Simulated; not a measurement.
Someone meant to run PBE/STO-3G on C4H10In (SMILES C[CH2][In][CH2]C), doublet, at a GFN2-xTB geometry (such geometries of metal compounds can be far from the true shape) (the spin is typed, not shown lowest) (all electrons, no relativity).

Input for the program:
Input:
```yaml
crystal:
  periodic: [false, false, false]
  atoms:
    - {symbol: In, position_ang: [0.52255082, 0.11091274, 0.09546448]}
    - {symbol: C, position_ang: [-0.95838512, -0.71695823, 1.86304033]}
    - {symbol: C, position_ang: [-0.70962100, -2.19533506, 2.09301009]}
    - {symbol: H, position_ang: [-1.96947651, -0.54010065, 1.48625371]}
    - {symbol: H, position_ang: [-0.81678652, -0.14472989, 2.78228406]}
    - {symbol: H, position_ang: [0.30234153, -2.36652019, 2.46531725]}
    - {symbol: H, position_ang: [-0.83238832, -2.75924332, 1.16515931]}
    - {symbol: H, position_ang: [-0.91904738, -2.31979610, 2.31330703]}
    - {symbol: C, position_ang: [-0.32756829, 0.44693269, -2.17777208]}
    - {symbol: C, position_ang: [-0.86797167, 1.85804339, -2.30665015]}
    - {symbol: H, position_ang: [-1.12384716, -0.29317635, -2.29476362]}
    - {symbol: H, position_ang: [0.45050344, 0.25202494, -2.91862042]}
    - {symbol: H, position_ang: [-0.06947519, 2.59339005, -2.18885308]}
    - {symbol: H, position_ang: [-1.62751592, 2.05432304, -1.54594336]}
    - {symbol: H, position_ang: [-1.32935978, 2.02341681, -3.28569579]}
basis:
  gaussian:
    orbitals: STO-3G
hamiltonian:
  xc: pbe
magnetization: {spin_polarized: true, initial_magnetization: 1}
```

The log (banner, timings and long lists left out):

```
Functional definition: PBE
778 factors; integrals over basis functions are off by at most 1.0e-4 eV
mean field evaluation 1: about -158839.5764 eV, gradient 2.4e1 eV
mean field evaluation 2: about -158836.0889 eV, gradient 3.4e1 eV
mean field evaluation 4: about -158846.5160 eV, gradient 2.3e0 eV
mean field evaluation 8: about -158846.3959 eV, gradient 3.3e-1 eV
mean field evaluation 16: about -158846.3966 eV, gradient 2.1e-5 eV
mean field -158846.39663581 eV, -5837.4974064111 hartree, gradient 2.3e-5 eV, S^2 0.751564; 0 other end points of the search recorded, 0 dependent functions left out
reference -158846.39666852 eV, -5837.4974076134 hartree; 42, 41 occupied and 15, 16 virtual orbitals, 778 factors
Total energy: -158846.39666852 eV, -5837.4974076134 hartree
```

Problem. Find the mistake and give the fix.

Solution. Two atoms were placed far too close. The run ends without an error, but with the wrong result: -5837.49741 Eh against -5840.49851 Eh for the correct input (3.00 Eh). Mend: move them back to a bonding distance.
```diff
-    - {symbol: H, position_ang: [-0.91904738, -2.31979610, 2.31330703]}
+    - {symbol: H, position_ang: [-1.40770894, -2.61020520, 2.82733321]}
```
